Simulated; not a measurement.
The numbers below are computed, except where a source is named.
Ts-, 118 electrons, occupied as [Rn] 5f14 6d10 7s2 7p6. Code: a radial shooting solver on a logarithmic mesh with Libxc functionals. Model: scalar-relativistic Kohn-Sham, PBE, spin-polarised, spherical densities, point nucleus; hard spherical wall at 4 bohr.

Radial electron density D(r) = 4 pi r^2 rho(r):

r (bohr)   D(r) (e/bohr)
0.0006584          68.55
0.0008852          88.00
0.001181           110.1
0.001575           134.3
0.002117           159.2
0.002824           179.8
0.003766           191.9
0.005023           191.5
0.006753           177.8
0.009007           160.2
0.01201            155.8
0.01615            181.3
0.02154            226.4
0.02873            249.9
0.03832            223.7
0.05152            196.1
0.06872            228.5
0.09166            246.1
0.1232             187.8
0.1644             181.6
0.2192             189.8
0.2924             112.8
0.3931             83.69
0.5243             80.49
0.6993             49.30
0.9402             29.66
1.254              17.76
1.672              10.10
2.231              6.572
2.999              2.764

D(r) has 5 maxima, at r = 0.00431, 0.0285, 0.0846, 0.198, 0.450 bohr, and minima at 0.0110, 0.0511, 0.143, 0.372 bohr, inside which lie 1.75, 10.37, 30.12, 62.79 electrons.

The calculation behind this took 0.49 s of wall time on one thread (processor not recorded).
